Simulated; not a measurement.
Reactions of C₂H₇FSi₂ (`F[Si]1([SiH3])CC1`).

Gas-phase electronic energies from the program, PBE0-D4/def2-TZVP geometries. CBS: MP2 limit from def2 TZ/QZ plus the TZ coupled-cluster correction, frozen cores. This one scheme is used for every species. Functionals use def2-TZVPP. Each species was taken in one conformer, which may not be the lowest.

| reaction | PBE0-D4 (kcal/mol) |
| --- | --- |
| `F[Si]1([SiH3])CC1` + `OCO` → `OCO[SiH3]` + `F[SiH]1CC1` | -12.1 |
| `F[Si]1([SiH3])CC1` + `O[Si]S` → `[SiH3]O[Si]S` + `F[SiH]1CC1` | -18.1 |
| `F[Si]1([SiH3])CC1` → `F[SiH]1CC[SiH2]1` | -14.6 |
| `F[Si]1([SiH3])CC1` + `FC(F)(F)S` → `FC(F)(F)S[SiH3]` + `F[SiH]1CC1` | -9.4 |
| `F[Si]1([SiH3])CC1` + CH₄ → `C[Si]1([SiH3])CC1` + H–F | 28.3 |
| `F[Si]1([SiH3])CC1` → `F[SiH]1CC1` + `[SiH2]` | 62.9 |
| `F[Si]1([SiH3])CC1` + `CF` → `FC[Si]1(F)CC1` + SiH₄ | 7.6 |
| `F[Si]1([SiH3])CC1` → `FC1([SiH3])C[SiH2]1` | 55.6 |
| `F[Si]1([SiH3])CC1` + PH₃ → `[SiH3][Si]1(P)CC1` + H–F | 19.2 |
| `F[Si]1([SiH3])CC1` + `CB(C)N` → `CB(C)N[SiH3]` + `F[SiH]1CC1` | -4.3 |

Question: Give the CCSD(T)/CBS values in the same order. (An estimate is asked.)

Answer: the program gave: -16.3, -22.6, -15.3, -11.6, 29.3, 57.8, 5.9, 56.0, 21.3, -8.0 kcal/mol.

Largest T1 diagnostic: 0.015, for `O[Si]S`.

Wall times of runs on species here (2 to 15 atoms): PBE0-D4/def2-TZVPP single point (21 runs), 0.15 to 4.1 s each; PBE0-D4/def2-TZVP vibrational analysis (20 runs), 0.9 s to 4.8 min each. They ran on 2 to 4 threads of various AMD EPYC, Arm Neoverse and Intel Xeon processors (where recorded). Some hosts were shared, and the program was a development build.
